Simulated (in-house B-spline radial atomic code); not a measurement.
Rn⁸⁺. Computed with a B-spline radial atomic code. Model: all-electron spherical atom, spin shells full or empty, radial basis limit, no spin-orbit coupling, Breit or QED, empty-state partial waves extrapolated as (l+1/2)^-4, RPA, G0W0 and static COHSEX of the highest shell as one setting changes (uncorrelated shells keep exact exchange).

Without the two-electron picture change, core correlation of heavy ions comes too large.

Given: element Rn; charge 8; filled core Xe; hamiltonian one-electron scalar X2C; mean-field start PBE; highest l of empty states 9; nuclear rms radius 5.6915 fm; highest mean-field shell 5d.

Shell: 4f 7 7, 5d 5 5 (electrons up and down).

```csv
lowest nl shells left uncorrelated,RPA correlation energy (hartree),G0W0 level (eV),G0W0 minus most complete (meV),COHSEX level (eV),linearised minus solved G0W0 (meV)
0,-7.1645,-157.56,0,-161.13,-15.6
1,-6.9028,-157.56,0.1,-161.13,-15.6
2,-6.6828,-157.56,1.2,-161.13,-15.6
3,?,?,?,?,?
4,?,?,?,?,?
5,-5.2142,-157.55,9.6,-161.13,-15.6
6,-4.1611,-157.54,25,-161.09,-15.6
7,-3.9695,-157.54,22.7,-161.09,-15.6
8,-3.3964,-157.55,12,-161.09,-15.6
9,-2.4261,-157.67,-105.8,-161.27,-16
10,-1.0467,-157.39,179.1,-160.64,-15.3
11,-0.90984,-157.42,147.3,-160.64,-15.4
12,-0.51672,-158.01,-446.1,-161.18,-15.7
```

(1) What follows for lowest nl shells left uncorrelated = 4?

(2) What follows for lowest nl shells left uncorrelated = 3?

## Answers

(1) RPA correlation energy -5.8452 hartree; G0W0 level -157.56 eV; G0W0 minus most complete 4.8 meV; COHSEX level -161.13 eV; linearised minus solved G0W0 -15.6 meV.

(2) RPA correlation energy -6.0487 hartree; G0W0 level -157.56 eV; G0W0 minus most complete 3.2 meV; COHSEX level -161.13 eV; linearised minus solved G0W0 -15.6 meV.

Timing: 13 timed runs behind this took 1.7 to 8 s of wall time each (median 4.9 s), on one thread of Arm Neoverse N1. The hosts were shared, so the times are rough.
